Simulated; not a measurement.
Reactions of CH4B2ClFO, SMILES `COBB(F)Cl`.

Program: an electronic-structure code. Geometries: PBE0-D4/def2-TZVP. ΔE: electronic, gas phase. CCSD(T)/CBS is the MP2 limit (def2-TZVPP, def2-QZVPP) plus CCSD(T) − MP2 in def2-TZVPP, frozen cores. This one scheme is used for every species. DFT in def2-TZVPP. One conformer a species, not always the lowest.

| reaction | MP2/CBS(def2) (kJ/mol) | PBE-D4 (kJ/mol) | r2SCAN-D4 (kJ/mol) | CCSD(T)/CBS(def2) (kJ/mol) |
| --- | --- | --- | --- | --- |
| `COBB(F)Cl` + H–F → `BOC` + `FB(F)Cl` | -156 | -149 | -165 | -154 |
| `COBB(F)Cl` + `O[SiH2][SiH3]` → `COB[SiH3]` + `O[SiH2]B(F)Cl` | 15 | 16 | 15 | 16 |
| `COBB(F)Cl` + H₂S → `FB(S)Cl` + `BOC` | -94 | -85 | -91 | -84 |
| `COBB(F)Cl` + `CNC(C)C` → `CC(C)NB(F)Cl` + `CBOC` | -242 | -226 | -239 | -233 |
| `COBB(F)Cl` + `OC(F)(F)F` → `FB(Cl)OC(F)(F)F` + `BOC` | -125 | -110 | -124 | -121 |

Largest T1 diagnostic: 0.014, for `COB[SiH3]`.

Wall-clock times of runs on species here: PBE0-D4/def2-TZVP vibrational analysis (13 runs), 1.2 s to 3.5 min each. They ran on 2 to 4 threads of various AMD EPYC, Arm Neoverse and Intel Xeon processors (where recorded), plus one NVIDIA H100 GPU for one of the runs. Some shared hosts and GPUs; development build.
